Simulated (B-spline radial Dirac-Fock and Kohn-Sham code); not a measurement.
Atomic moscovium: differential elastic cross section for positrons at 496 eV

The computed values come from an atomic code on a B-spline grid: relativistic (Dirac) partial waves in the static field of the Dirac-Fock atom, without polarisation or absorption potentials.

The run's input, task.json:

```json
{"items": [{
  "Z": 115,
  "q": 0,
  "cfg": [[1, 0, 2], [2, 0, 2], [2, 1, 6], [3, 0, 2], [3, 1, 6], [3, 2, 10], [4, 0, 2], [4, 1, 6], [4, 2, 10], [4, 3, 14], [5, 0, 2], [5, 1, 6], [5, 2, 10], [5, 3, 14], [6, 0, 2], [6, 1, 6], [6, 2, 10], [7, 0, 2], [7, 1, 3]],
  "A": 290,
  "rrms": 6.1036,
  "do": "elastic",
  "energies": [[496.0, 1]],
  "theta": [0, 0.5, 1, 2, 4, 8, 12, 16, 24, 32, 45, 60, 75, 90, 105, 120, 135, 150, 165, 180]
}]}
```

Launch: `python xray2_run.py task.json out`

| θ (°) | dσ/dΩ (a₀²/sr) |
| --- | --- |
| 0 | 181 |
| 0.5 | 180 |
| 1 | 177 |
| 2 | 165 |
| 4 | 127 |
| 8 | 55.8 |
| 12 | 22.2 |
| 16 | 9.83 |
| 24 | 3.19 |
| 32 | 1.59 |
| 45 | 0.698 |
| 60 | 0.348 |
| 75 | 0.207 |
| 90 | 0.139 |
| 105 | 0.102 |
| 120 | 0.0800 |
| 135 | 0.0670 |
| 150 | 0.0593 |
| 165 | 0.0552 |
| 180 | 0.0539 |

The total elastic cross section is 15.8 a₀², the first transport cross section 1.99 a₀² and the second, weighted with (3/2) sin²θ, 3.52 a₀². The mean deflection is ⟨1 − cos θ⟩ = 0.127, and 3.4 % of the collisions scatter beyond 90°.

Phase shifts modulo π (rad) for κ = −1 to −5: -1.520, -0.296, 0.622, 1.295, -1.360.
